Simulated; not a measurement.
A set of 12 reactions (group exchange), with CCSD(T)/CBS values in kJ/mol:

```json
{"reaction": "`FC([SiH3])S` + `B[SiH2][SiH3]` → `[SiH3]B[SiH2][SiH3]` + `FCS`", "ΔE": "-8.8"}
{"reaction": "`C=C[CH2][InH2]` + `[Cl][GaH2]` → `C=[CH][GaH][Cl]` + `[CH3][InH2]`", "ΔE": "-25.4"}
{"reaction": "`[CH3][GeH]([CH3])[Cl]` + `BC(C)F` → `[BH2][GeH]([CH3])[CH3]` + `CC(F)Cl`", "ΔE": "145.1"}
{"reaction": "`C=C=C[O][InH][CH3]` + `CBr` → `[CH3][InH][CH2]Br` + `C=C=CO`", "ΔE": "80.5"}
{"reaction": "`N[SiH2]OC[SiH3]` + `C=CCN` → `C=C[SiH2]N` + `NCOC[SiH3]`", "ΔE": "120.6"}
{"reaction": "`OC[SiH](F)CF` + `CCCCl` → `C[SiH](F)CO` + `FCCCCl`", "ΔE": "-41.3"}
{"reaction": "`[F][Zn][CH2][SeH]` + `[InH3]` → `[SeH][InH2]` + `[CH3][Zn][F]`", "ΔE": "-184.1"}
{"reaction": "`C[SiH]([SiH3])BN` + `CCF` → `FCC[SiH3]` + `C[SiH2]BN`", "ΔE": "17.0"}
{"reaction": "`O[SiH](O)Br` + `C=C[SiH2]O` → `C=C[SiH](O)[SiH](O)O` + HBr", "ΔE": "124.6"}
{"reaction": "`CB[TeH]` + `FCS` → `FC(S)[TeH]` + `BC`", "ΔE": "128.8"}
{"reaction": "`C[CH2][AlH][OH]` + `C=N/C(O)=N\\C` → `C=[N][AlH][CH2]C` + `CN=C(O)O`", "ΔE": "76.9"}
{"reaction": "`Cl[CH2][AlH][SeH]` + `C#C[SiH3]` → `C#C[SiH2]CCl` + `[AlH2][SeH]`", "ΔE": "5.7"}
```

Gas-phase electronic energies from the program, PBE0-D4/def2-TZVP geometries. CCSD(T)/CBS adds triple-zeta CCSD(T) − MP2 to the extrapolated MP2 energy (def2 sets, frozen cores). This one scheme is used for every species. Functionals use def2-TZVPP. Elements past krypton have def2 core potentials. For Br, Ga, Ge, In, Se, Te outer-core shells are correlated without core-valence functions, which leaves a few kJ/mol of doubt a bond. Scalar relativity is left out up to krypton. One conformer a species, not always the lowest. Close contacts that the SMILES don't draw, and that count in the energies: Br···In 3.07 Å in `[CH3][InH][CH2]Br`.

**Question.** Give the mean, mean absolute and largest difference (level minus CCSD(T)/CBS, kJ/mol) for: PBE-D4, r2SCAN-D4, ωB97X-V, B2PLYP, PBE, PBE0, HF/def2-TZVPP, MP2/def2-TZVPP, SCS-MP2/def2-TZVPP, CCSD/def2-TZVPP, CCSD(T)/def2-TZVPP, HF/def2-QZVPP, MP2/def2-QZVPP, SCS-MP2/def2-QZVPP. (Best estimate.)

**Answer.** The calculation gave: 
| level | mean | mean absolute | largest |
| --- | --- | --- | --- |
| PBE-D4 | -2.6 | 7.8 | -17.8 |
| r2SCAN-D4 | 0.1 | 4.2 | -11.1 |
| ωB97X-V | -1.4 | 3.8 | -10.7 |
| B2PLYP | -0.1 | 2.2 | 6.1 |
| PBE | -2.8 | 7.4 | -13.6 |
| PBE0 | -1.9 | 5.1 | -13.6 |
| HF/def2-TZVPP | 0.2 | 9.4 | 22.8 |
| MP2/def2-TZVPP | 1.6 | 2.8 | 6.0 |
| SCS-MP2/def2-TZVPP | 0.8 | 3.8 | 7.0 |
| CCSD/def2-TZVPP | -1.0 | 3.4 | -8.6 |
| CCSD(T)/def2-TZVPP | -0.7 | 2.7 | 8.0 |
| HF/def2-QZVPP | 0.7 | 9.6 | 23.6 |
| MP2/def2-QZVPP | 2.2 | 3.6 | 8.8 |
| SCS-MP2/def2-QZVPP | 1.5 | 3.8 | 8.1 |

The largest T1 diagnostic in the set is 0.016, for `[CH3][Zn][F]` (customary mark 0.02).

CCSD(T)/CBS is a level of theory with its own doubt, and the functionals carry their triple-zeta basis error, so these figures describe this set and don't rank the functionals.

Wall times of runs on species here (2 to 15 atoms): PBE-D4/def2-TZVPP single point (47 runs), 0.5 to 7.5 s each on 2 to 4 threads, plus one NVIDIA H100 GPU for 2 of the runs; r2SCAN-D4/def2-TZVPP single point (47 runs), 1.1 to 12 s each on 2 to 4 threads, plus one NVIDIA H100 GPU for 2 of the runs; wB97X-V/def2-TZVPP single point (47 runs), 1.1 to 18 s each on 2 to 4 threads, plus one NVIDIA H100 GPU for 2 of the runs; MP2/def2-QZVPP single point (39 runs), 4.9 to 51 s each on 2 to 4 threads, plus one NVIDIA H100 GPU for 2 of the runs; PBE0-D4/def2-TZVP relaxation (47 runs), 2.5 s to 4.2 min each on 2 to 4 threads, plus one NVIDIA H100 GPU for 2 of the runs; PBE0-D4/def2-TZVP vibrational analysis (35 runs), 3.5 s to 5.3 min each on 2 to 4 threads, plus one NVIDIA H100 GPU for one of the runs. They ran on various AMD EPYC, Arm Neoverse and Intel Xeon processors (where recorded). Some hosts and some GPUs were shared, and the program was a development build.
